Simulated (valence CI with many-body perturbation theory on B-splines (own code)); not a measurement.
# Ts¹⁰³⁺: electric-dipole lines

Computed by configuration interaction combined with many-body perturbation theory (CI+MBPT): four valence electrons over a frozen Dirac-Fock core [Ne], a basis of 11 s, 11 p, 10 d, 8 f, 5 g, 2 h functions for each j, with the one-electron correlation potential Σ1 (screened to all orders), the two-electron term Σ2, the three-electron term Σ3, Breit, model QED; selected single and double excitations, second order for the rest, scaled by the run's own slope (own B-spline code, finite nucleus).

No measured spectrum was set against this ion. As an estimate, large intervals hold to a few tenths of a per cent, small ones and those within an open d or f shell to about a per cent. Among the levels kept, up to 930 cm⁻¹ of a level comes from second order outside the variational space, and about a tenth of that is noise between levels of different J, which matters for small intervals. The start configuration was taken from a lighter ion of the sequence.

Lines 101 to 150 of 560 in falling wavelength, among levels below 12990 eV, chosen from the strongest by gf and those to the six lowest levels. Wavelengths and rates use the calculated energies. Electric multipoles are in the length gauge, E1 and E2 with the static RPA response of the core. Weak lines are less certain than strong ones. Lines between different terms over intervals too small for the method are left out, as are lines whose strength nearly cancels.

Levels are named by their leading jj configuration (3d3/2^4 stands for four electrons in 3d with j = 3/2), which in mixed levels can hold well under half, so a name can repeat and another be missing. Letters in brackets count levels of one name in rising energy.

```
λ vac (nm)                           Upper                           Lower   A (s⁻¹)  S (a.u.)
     1.135      (3s 3p1/2 3d5/2^2) J=1 [b]  (3s 3p1/2 3p3/2 3d5/2) J=2 [d]  2.89e+12  6.26e-03
     1.135  (3s 3p1/2 3p3/2 3d5/2) J=2 [d]      (3s 3p1/2 3p3/2^2) J=1 [b]  5.17e+12  1.87e-02
     1.135       (3p1/2^2 3p3/2 3d5/2) J=1           (3p1/2^2 3p3/2^2) J=0  3.49e+12  7.55e-03
     1.135          (3s^2 3p3/2 3d5/2) J=1              (3s^2 3p3/2^2) J=0  4.58e+12  9.90e-03
     1.134          (3s^2 3d3/2 3d5/2) J=2          (3s^2 3p3/2 3d3/2) J=1  3.08e+12  1.11e-02
     1.134      (3s 3p1/2 3d5/2^2) J=3 [b]  (3s 3p1/2 3p3/2 3d5/2) J=3 [c]  1.39e+12  6.99e-03
     1.134          (3s^2 3d3/2 3d5/2) J=2          (3s^2 3p3/2 3d3/2) J=2  1.74e+12  6.24e-03
     1.133  (3s 3p1/2 3p3/2 3d5/2) J=4 [b]          (3s 3p1/2 3p3/2^2) J=3  3.25e+12  2.10e-02
     1.132  (3s 3p1/2 3d3/2 3d5/2) J=1 [c]  (3s 3p1/2 3p3/2 3d3/2) J=1 [d]  1.58e+12  3.38e-03
     1.132      (3s 3p1/2 3d5/2^2) J=2 [b]  (3s 3p1/2 3p3/2 3d5/2) J=1 [b]  1.11e+12  3.96e-03
     1.131      (3s 3p1/2 3d5/2^2) J=3 [a]  (3s 3p1/2 3p3/2 3d5/2) J=2 [b]  1.19e+12  5.95e-03
     1.131          (3s^2 3p1/2 3d5/2) J=2          (3s^2 3p1/2 3p3/2) J=1  4.33e+12  1.55e-02
     1.131          (3s^2 3d3/2 3d5/2) J=3          (3s^2 3p3/2 3d3/2) J=3  6.55e+11  3.28e-03
     1.131       (3p1/2^2 3d3/2 3d5/2) J=4       (3p1/2^2 3p3/2 3d3/2) J=3  2.60e+12  1.67e-02
     1.130  (3s 3p1/2 3p3/2 3d5/2) J=2 [c]      (3s 3p1/2 3p3/2^2) J=1 [a]  4.54e+12  1.62e-02
     1.130          (3s 3p1/2^2 3d5/2) J=3          (3s 3p1/2^2 3p3/2) J=2  4.15e+12  2.07e-02
     1.129  (3s 3p1/2 3p3/2 3d5/2) J=1 [c]      (3s 3p1/2 3p3/2^2) J=1 [a]  3.17e+12  6.76e-03
     1.129  (3s 3p1/2 3d3/2 3d5/2) J=2 [c]  (3s 3p1/2 3p3/2 3d3/2) J=1 [c]  2.82e+12  1.00e-02
     1.129  (3s 3p1/2 3d3/2 3d5/2) J=4 [a]  (3s 3p1/2 3p3/2 3d3/2) J=3 [a]  3.26e+12  2.08e-02
     1.128       (3p1/2^2 3p3/2 3d5/2) J=3           (3p1/2^2 3p3/2^2) J=2  5.38e+12  2.67e-02
     1.127      (3s 3p1/2 3d3/2 3d5/2) J=5      (3s 3p1/2 3p3/2 3d3/2) J=4  4.25e+12  3.31e-02
     1.127       (3p1/2^2 3d3/2 3d5/2) J=1       (3p1/2^2 3p3/2 3d3/2) J=1  1.79e+12  3.79e-03
     1.126  (3s 3p1/2 3d3/2 3d5/2) J=3 [a]  (3s 3p1/2 3p3/2 3d3/2) J=2 [a]  3.80e+12  1.88e-02
     1.126      (3s 3p1/2 3d5/2^2) J=2 [a]  (3s 3p1/2 3p3/2 3d5/2) J=3 [a]  1.21e+12  4.26e-03
     1.126          (3s 3p1/2 3d5/2^2) J=0  (3s 3p1/2 3p3/2 3d5/2) J=1 [b]  5.06e+12  3.56e-03
     1.125  (3s 3p1/2 3p3/2 3d5/2) J=3 [a]      (3s 3p1/2 3p3/2^2) J=2 [a]  6.18e+12  3.04e-02
     1.125          (3s^2 3d3/2 3d5/2) J=1          (3s^2 3p3/2 3d3/2) J=0  2.38e+12  5.02e-03
     1.125  (3s 3p1/2 3p3/2 3d5/2) J=2 [c]      (3s 3p1/2 3p3/2^2) J=2 [b]  1.42e+12  5.00e-03
     1.124      (3s 3p1/2 3d5/2^2) J=3 [a]  (3s 3p1/2 3p3/2 3d5/2) J=4 [b]  6.57e+11  3.22e-03
     1.124          (3s^2 3d3/2 3d5/2) J=1          (3s^2 3p3/2 3d3/2) J=1  2.17e+12  4.56e-03
     1.123  (3s 3p1/2 3p3/2 3d5/2) J=3 [d]      (3s 3p1/2 3p3/2^2) J=2 [b]  5.37e+12  2.63e-02
     1.123  (3s 3p1/2 3p3/2 3d5/2) J=1 [b]          (3s 3p1/2 3p3/2^2) J=0  2.65e+12  5.56e-03
     1.121  (3s 3p1/2 3d3/2 3d5/2) J=2 [a]  (3s 3p1/2 3p3/2 3d3/2) J=2 [a]  1.82e+12  6.34e-03
     1.121           (3p1/2^2 3d5/2^2) J=2       (3p1/2^2 3p3/2 3d5/2) J=2  3.16e+12  1.10e-02
     1.121  (3s 3p1/2 3d3/2 3d5/2) J=1 [a]  (3s 3p1/2 3p3/2 3d3/2) J=1 [a]  2.08e+12  4.33e-03
     1.120          (3s^2 3p3/2 3d5/2) J=3              (3s^2 3p3/2^2) J=2  7.82e+12  3.79e-02
     1.119  (3s 3p1/2 3d3/2 3d5/2) J=4 [b]      (3s 3p1/2 3p3/2 3d3/2) J=4  6.61e+11  4.11e-03
     1.118      (3s 3p1/2 3d5/2^2) J=1 [b]  (3s 3p1/2 3p3/2 3d5/2) J=1 [c]  2.68e+12  5.54e-03
     1.118  (3s 3p1/2 3d3/2 3d5/2) J=1 [a]  (3s 3p1/2 3p3/2 3d3/2) J=0 [a]  2.45e+12  5.05e-03
     1.117  (3s 3p1/2 3d3/2 3d5/2) J=4 [c]  (3s 3p1/2 3p3/2 3d3/2) J=3 [c]  3.39e+12  2.10e-02
     1.117      (3s 3p1/2 3d5/2^2) J=1 [b]  (3s 3p1/2 3p3/2 3d5/2) J=2 [c]  1.97e+12  4.06e-03
     1.116          (3s^2 3d3/2 3d5/2) J=4          (3s^2 3p3/2 3d3/2) J=3  4.45e+12  2.75e-02
     1.116              (3s^2 3d5/2^2) J=0          (3s^2 3p3/2 3d5/2) J=1  1.05e+13  7.21e-03
     1.115       (3p1/2^2 3d3/2 3d5/2) J=3      (3s 3p1/2 3d3/2^2) J=2 [a]  1.64e+12  7.85e-03
     1.115       (3p1/2^2 3d3/2 3d5/2) J=1       (3p1/2^2 3p3/2 3d3/2) J=0  1.76e+12  3.61e-03
     1.114      (3s 3p1/2 3d5/2^2) J=3 [a]  (3s 3p1/2 3p3/2 3d5/2) J=3 [b]  4.71e+12  2.25e-02
     1.114           (3p1/2^2 3d5/2^2) J=0       (3p1/2^2 3p3/2 3d5/2) J=1  7.42e+12  5.06e-03
     1.113  (3s 3p1/2 3p3/2 3d5/2) J=4 [c]          (3s 3p1/2 3p3/2^2) J=3  3.61e+12  2.21e-02
     1.113      (3s 3p1/2 3d5/2^2) J=2 [b]  (3s 3p1/2 3p3/2 3d5/2) J=2 [b]  2.86e+12  9.73e-03
     1.112           (3p1/2^2 3d5/2^2) J=4  (3s 3p1/2 3d3/2 3d5/2) J=3 [a]  6.22e+11  3.80e-03
```

Run time: the calculation behind this took 2.3 min of wall time on one thread of Intel Xeon Platinum 8488C (Sapphire Rapids). The host was shared with other jobs, which can slow a run.
